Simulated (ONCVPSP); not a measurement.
## Bk ONCV: all-electron and pseudo phase curves

Bk, optimised norm-conserving Vanderbilt (ONCV), made with ONCVPSP 4.0.1 (BLYP, scalar-relativistic). Core [Xe] 4f14 5d10, reference 5f9 6s2 6p6 7s2. Waves: 6s+7s: rc 2.25 bohr, ncon 3, nbas 7, qcut 6.8 1/bohr, 2 projectors; 6p: rc 2.55 bohr, ncon 4, nbas 8, qcut 6.7 1/bohr, 2 projectors, debl 2.3 Ha; d scattering state at 0.29 Ha: rc 2.70 bohr, ncon 4, nbas 8, qcut 4 1/bohr, 1 projector; 5f: rc 1.20 bohr, ncon 4, nbas 8, qcut 14.2 1/bohr, 1 projector. Local part: polynomial inside 1.05 bohr (lpopt 5, dvloc0 0 Ha). Core correction: Teter function fitted to the true core (icmod 2), fcfact 0.75.

In the d channel the program set the typed energies aside and used 0.050 Ha.

The phase is arctan(r·R′/R) of the radial function R(r), unwrapped; energies in Ha, scanned from -3 to 5 Ha. A pole is an energy at which the radial function vanishes at the test radius. The pseudo phase is shifted by a multiple of π to meet the all-electron one at the reference energy, and phase errors are pseudo minus all-electron; the curves can meet again beyond the range given. Levels narrower than the energy grid can be missing from the lists of poles.

Task: For each channel, where are the poles, and over which energies does the pseudopotential scatter like the atom?

Result:

| channel | radius (bohr) | reference energy (Ha) | poles, all-electron | poles, pseudo | unbroken range about the reference energy with phases within 0.05 rad | phase error 1 Ha above the reference energy (rad) |
| --- | --- | --- | --- | --- | --- | --- |
| s | 2.28 | -0.14 | -1.82, 3.45 | -1.82, 3.36 | below 4.8 | -0.001 |
| p | 2.58 | -0.86 | -0.63, 3.35 | -2.56, -0.63, 3.34 | above -2.5 | -0.000 |
| d | 2.74 | 0.05 | 0.68, 4.30 | -0.64, 0.69, 4.22 | -0.6 to 1.8 | +0.006 |
| f | 1.22 | -0.12 | 2.45 | 2.46 | the whole range | +0.000 |

Note: ghosts flagged at negative energy: s at -306.6 eV, p at -69.7 eV, d at -17.4 eV; no localised positive-energy state flagged. A true bound ghost makes a file unfit for plane-wave use.

Phases in the p channel:

```json
{"E (Ha)": "-2.98", "all-electron": "1.356", "pseudo": "4.497"}
{"E (Ha)": "-2.76", "all-electron": "1.341", "pseudo": "4.482"}
{"E (Ha)": "-2.54", "all-electron": "1.324", "pseudo": "1.330"}
{"E (Ha)": "-2.32", "all-electron": "1.302", "pseudo": "1.302"}
{"E (Ha)": "-2.10", "all-electron": "1.272", "pseudo": "1.272"}
{"E (Ha)": "-1.88", "all-electron": "1.228", "pseudo": "1.228"}
{"E (Ha)": "-1.66", "all-electron": "1.157", "pseudo": "1.157"}
{"E (Ha)": "-1.44", "all-electron": "1.013", "pseudo": "1.013"}
{"E (Ha)": "-1.22", "all-electron": "0.556", "pseudo": "0.557"}
{"E (Ha)": "-1.00", "all-electron": "-0.869", "pseudo": "-0.869"}
{"E (Ha)": "-0.78", "all-electron": "-1.435", "pseudo": "-1.435"}
{"E (Ha)": "-0.56", "all-electron": "-1.611", "pseudo": "-1.611"}
{"E (Ha)": "-0.34", "all-electron": "-1.712", "pseudo": "-1.712"}
{"E (Ha)": "-0.12", "all-electron": "-1.796", "pseudo": "-1.796"}
{"E (Ha)": "0.10", "all-electron": "-1.888", "pseudo": "-1.888"}
{"E (Ha)": "0.32", "all-electron": "-2.015", "pseudo": "-2.015"}
{"E (Ha)": "0.54", "all-electron": "-2.228", "pseudo": "-2.228"}
{"E (Ha)": "0.76", "all-electron": "-2.654", "pseudo": "-2.655"}
{"E (Ha)": "0.98", "all-electron": "-3.387", "pseudo": "-3.387"}
{"E (Ha)": "1.20", "all-electron": "-3.967", "pseudo": "-3.967"}
{"E (Ha)": "1.42", "all-electron": "-4.251", "pseudo": "-4.251"}
{"E (Ha)": "1.64", "all-electron": "-4.399", "pseudo": "-4.399"}
{"E (Ha)": "1.86", "all-electron": "-4.488", "pseudo": "-4.488"}
{"E (Ha)": "2.08", "all-electron": "-4.548", "pseudo": "-4.548"}
{"E (Ha)": "2.30", "all-electron": "-4.591", "pseudo": "-4.591"}
{"E (Ha)": "2.52", "all-electron": "-4.625", "pseudo": "-4.625"}
{"E (Ha)": "2.74", "all-electron": "-4.652", "pseudo": "-4.653"}
{"E (Ha)": "2.96", "all-electron": "-4.676", "pseudo": "-4.677"}
{"E (Ha)": "3.18", "all-electron": "-4.697", "pseudo": "-4.698"}
{"E (Ha)": "3.40", "all-electron": "-4.717", "pseudo": "-4.718"}
{"E (Ha)": "3.62", "all-electron": "-4.736", "pseudo": "-4.737"}
{"E (Ha)": "3.84", "all-electron": "-4.755", "pseudo": "-4.757"}
{"E (Ha)": "4.06", "all-electron": "-4.775", "pseudo": "-4.779"}
{"E (Ha)": "4.28", "all-electron": "-4.798", "pseudo": "-4.803"}
{"E (Ha)": "4.50", "all-electron": "-4.824", "pseudo": "-4.832"}
{"E (Ha)": "4.72", "all-electron": "-4.856", "pseudo": "-4.869"}
{"E (Ha)": "4.94", "all-electron": "-4.899", "pseudo": "-4.922"}
```

The ONCVPSP run behind this took 7 s on one thread (processor not recorded).
